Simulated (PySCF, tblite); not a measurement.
Isomers of C5H10O2Si2. Method: GFN2-xTB as coded in tblite; computed harmonic values from a numerical Hessian at the method's own geometry, unscaled. The method is semi-empirical: single wavenumbers can be off by several per cent or more. Modes of hydrogen on silicon can be 10 to 20 % off. One conformer each.

Electronic energies: PBE0/pcSseg-1 single points on the GFN2-xTB geometries (PySCF, gas phase).

```tsv
SMILES	electronic energy, lowest = 0 (kJ/mol)
C=CO/C([SiH3])=C(/[SiH3])C=O	343.2
C=C(C)[Si@@H]1C[SiH2]C(=O)O1	0.0
C#CC(=O)O[Si@@H](C)C[SiH3]	132.0
CC[Si@H]1C(=O)C=C1O[SiH3]	158.0
CC(=O)O[C@H]1C=C[SiH2][SiH2]1	133.1
```

Q: How do GFN2-xTB zero-point energies change the relative energies?

A: 
```tsv
SMILES	ZPE (kJ/mol)	of it from modes above 1550 cm⁻¹	electronic (kJ/mol)	with ZPE, lowest = 0 (kJ/mol)	lowest mode (cm⁻¹)	rings
C=C(C)[Si@@H]1C[SiH2]C(=O)O1	352.6	188.6	0.0	0.0	27	1
C#CC(=O)O[Si@@H](C)C[SiH3]	336.1	188.1	132.0	115.5	27	0
CC(=O)O[C@H]1C=C[SiH2][SiH2]1	347.3	181.3	133.1	127.8	29	1
CC[Si@H]1C(=O)C=C1O[SiH3]	346.6	183.0	158.0	152.0	34	1
C=CO/C([SiH3])=C(/[SiH3])C=O	325.9	183.2	343.2	316.5	57	0
```

The zero-point energies span 26.7 kJ/mol, from `C=CO/C([SiH3])=C(/[SiH3])C=O` to `C=C(C)[Si@@H]1C[SiH2]C(=O)O1`. The order is unchanged.

Q: And how do the electronic energies of GFN2-xTB itself compare?

A: `C=C(C)[Si@@H]1C[SiH2]C(=O)O1` 0.0; `C#CC(=O)O[Si@@H](C)C[SiH3]` 82.5; `CC(=O)O[C@H]1C=C[SiH2][SiH2]1` 88.1; `CC[Si@H]1C(=O)C=C1O[SiH3]` 47.3; `C=CO/C([SiH3])=C(/[SiH3])C=O` 202.3 kJ/mol, lowest = 0. Against the energies above, taken from the same isomer `C=C(C)[Si@@H]1C[SiH2]C(=O)O1`, the largest difference is 140.9 kJ/mol.

Q: What do entropy and thermal enthalpy add at 298.15 K and 1 bar (rigid rotor, harmonic oscillator, one conformer each)?

A: 
| SMILES | point group | symmetry number | S (J/(mol K)) | H − H(0) (kJ/mol) | ZPE + H − H(0) − TS (kJ/mol) |
| --- | --- | --- | --- | --- | --- |
| C=C(C)[Si@@H]1C[SiH2]C(=O)O1 | C1 | 1 | 456.6 | 33.58 | 250.1 |
| C#CC(=O)O[Si@@H](C)C[SiH3] | C1 | 1 | 498.4 | 38.33 | 225.8 |
| CC(=O)O[C@H]1C=C[SiH2][SiH2]1 | C1 | 1 | 442.9 | 32.39 | 247.7 |
| CC[Si@H]1C(=O)C=C1O[SiH3] | C1 | 1 | 468.2 | 34.88 | 241.9 |
| C=CO/C([SiH3])=C(/[SiH3])C=O | C1 | 1 | 464.5 | 36.05 | 223.4 |

Wall-clock times with 19 atoms in the input: PBE0/pcSseg-1 NMR shielding in PySCF (5 runs), 45 s to 2.1 min each. They ran on one thread of various Arm Neoverse and Intel Xeon processors. Each time covers all that its run computed. The hosts were shared with other jobs, which can slow a run.
